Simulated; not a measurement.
Reaction (ligand exchange at the Si–C bond): `[SiH3]/C=C\[SiH2]Cl` + `N[SiH2]F` → `F[SiH2]N[SiH2]Cl` + `C=C[SiH3]`

Gas-phase electronic energies from the program, PBE0-D4/def2-TZVP geometries. CCSD(T)/CBS adds triple-zeta CCSD(T) − MP2 to the extrapolated MP2 energy (def2 sets, frozen cores). Functionals use def2-TZVPP. One conformer a species, not always the lowest.

`[SiH3]/C=C\[SiH2]Cl`:

Z-matrix (Å, degrees):
```
Si
C 1 1.868
H 1 1.486 2 109.6
H 1 1.484 2 110.6 3 -120.9
H 1 1.487 2 109.2 3 118.4
C 2 1.338 1 126.9 3 113.7
H 2 1.092 1 115.7 3 -65.4
Si 6 1.863 2 126.8 1 0.8
H 6 1.091 2 117.9 1 -178.8
Cl 8 2.061 6 110.5 2 -68.0
H 8 1.482 6 108.9 2 174.4
H 8 1.481 6 112.7 2 52.0
```

`N[SiH2]F`:

Z-matrix (Å, degrees):
```
Si
F 1 1.605
N 1 1.696 2 114.6
H 1 1.479 2 105.8 3 -119.3
H 1 1.479 2 105.8 3 119.3
H 3 1.006 1 122.0 2 77.5
H 3 1.006 1 122.0 2 -77.5
```

`F[SiH2]N[SiH2]Cl`:

Cartesian coordinates in Å:
```
F 1.008 -2.215 0.808
Si 0.761 -1.288 -0.470
N -0.555 -0.213 -0.252
Si -0.524 1.393 0.352
Cl -0.942 1.498 2.364
H 1.982 -0.479 -0.668
H 0.463 -2.206 -1.591
H -1.476 -0.616 -0.371
H -1.559 2.204 -0.323
H 0.842 1.921 0.152
```

`C=C[SiH3]`:

```xyz
9

C    -0.110   -0.389    1.490
C    -0.509    0.304    0.427
Si    0.292    0.150   -1.244
H     0.717   -1.091    1.437
H    -0.589   -0.287    2.460
H    -1.344    0.992    0.547
H    -0.693   -0.301   -2.264
H     1.401   -0.838   -1.160
H     0.834    1.461   -1.694
```

```json
{"level": "r2SCAN", "ΔE (eV)": "-0.73"}
{"level": "CCSD(T)/def2-TZVPP", "ΔE (eV)": "-0.76"}
{"level": "MP2/def2-QZVPP", "ΔE (eV)": "-0.76"}
{"level": "MP2/CBS(def2)", "ΔE (eV)": "-0.75"}
```

What does CCSD(T)/CBS give? (Estimate.)

The calculation gave: -0.75 eV. The listed levels differ from it by 0.02, -0.01, -0.01, 0.00 eV.

Largest T1 diagnostic among the species: 0.011.

The D4 term adds +0.05 eV with B3LYP and +0.03 eV with PBE0; it sums over pairs of atoms, weighted by their polarisabilities, and B3LYP, whose exchange is more repulsive, gets the larger term. From PBE to PBE0 (25 % exact exchange), in def2-TZVPP and without D4, ΔE moves by −0.04 eV.

B3LYP here is the variant with VWN-RPA as its local correlation; programs differ in this.

CCSD(T)/CBS has its own doubt, a few kJ/mol and more with outer-core shells, so smaller differences from it don't rank the levels.

Wall times of runs on species here (7 to 12 atoms): PBE0-D4/def2-TZVPP single point (4 runs), 1.8 to 3.7 s each; MP2/def2-QZVPP single point (4 runs), 8.5 to 28 s each; PBE0-D4/def2-TZVP relaxation (4 runs), 12 to 64 s each; PBE0-D4/def2-TZVP vibrational analysis (3 runs), 43 s to 1.9 min each; CCSD(T)/def2-TZVPP single point (4 runs), 19 s to 2.9 min each. They ran on 2 to 4 threads of Arm Neoverse V2 (where recorded). Some hosts were shared, so the times are rough. The program was a development build.
